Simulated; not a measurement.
Species: Am3+. Configuration: [Rn] 5f5 6d1 (not the ground configuration).

All-electron calculation, scalar-relativistic Kohn-Sham, PBE, spin-polarised, spherical densities, point nucleus; open shells are filled with parallel spins first (spin-orbit coupling, left out, can overturn this in heavy ions). Program: a radial shooting solver on a logarithmic mesh with Libxc functionals.

Energy parts (hartree):
| part | energy |
|---|---|
| total | -30388.7955 |
| kinetic | 36320.6375 |
| electron-nucleus | -77354.8095 |
| Hartree | 11144.8582 |
| exchange-correlation | -499.4816 |

Orbitals (lengths in bohr, moments of r in powers of bohr; r(90%) holds 90 % of the orbital's charge):
orbital  occ.  eigenvalue (hartree)  r(90%)      <r>       <r^4>
1s up       1             -4619.189  0.0241  0.01299   1.639e-07
1s down     1             -4619.189  0.0241  0.01299   1.639e-07
2s up       1             -875.3546  0.0853  0.05451  0.00002210
2s down     1             -875.3533  0.0853  0.05451  0.00002210
2p up       3             -718.1402  0.0840  0.05132  0.00002089
2p down     3             -718.1390  0.0840  0.05132  0.00002089
3s up       1             -224.2056   0.207   0.1408   0.0007787
3s down     1             -224.1834   0.207   0.1408   0.0007786
3p up       3             -180.9401   0.218   0.1459   0.0009552
3p down     3             -180.9167   0.218   0.1459   0.0009551
3d up       5             -145.4559   0.206   0.1329   0.0007407
3d down     5             -145.4374   0.206   0.1329   0.0007406
4s up       1             -59.09837   0.434   0.3038     0.01547
4s down     1             -59.08365   0.434   0.3038     0.01547
4p up       3             -44.99453   0.474   0.3288     0.02190
4p down     3             -44.98237   0.474   0.3288     0.02189
4d up       5             -31.50995   0.503   0.3406     0.02725
4d down     5             -31.49639   0.503   0.3405     0.02721
4f up       7             -17.45590   0.515   0.3338     0.02978
4f down     7             -17.43427   0.515   0.3337     0.02968
5s up       1             -14.25592   0.882   0.6259      0.2676
5s down     1             -14.18341   0.880   0.6245      0.2652
5p up       3              -9.83332    1.00   0.7062      0.4447
5p down     3              -9.73870    1.00   0.7043      0.4402
5d up       5              -5.35656    1.19   0.8207      0.8745
5d down     5              -5.24195    1.19   0.8184      0.8676
5f up       5              -1.28274    1.88    1.194       5.539
5f down     0              -1.16145    1.91    1.210       6.095
6s up       1              -3.03169    1.91    1.351       5.871
6s down     1              -2.91481    1.92    1.359       6.029
6p up       3              -1.92698    2.35    1.645       13.33
6p down     3              -1.83018    2.38    1.663       14.00
6d up       1              -0.92485    3.43    2.333       58.57
6d down     0              -0.85965    3.51    2.388       64.34
7s up       0              -0.89566    4.30    3.054       149.1
7s down     0              -0.84754    4.34    3.088       155.4
7p up       0              -0.64705    5.31    3.785       348.7

The highest occupied level is 6d up at -25.167 eV. The configuration is held as typed, so some empty levels lie below it. Summed over all electrons, <r^2> = 53.52 bohr^2, which gives a Langevin (diamagnetic) susceptibility term of -42.4 x 10^-6 cm^3/mol. Spin moment in Bohr magnetons: 6.

The run behind this needed 0.53 s on one thread (processor not recorded).
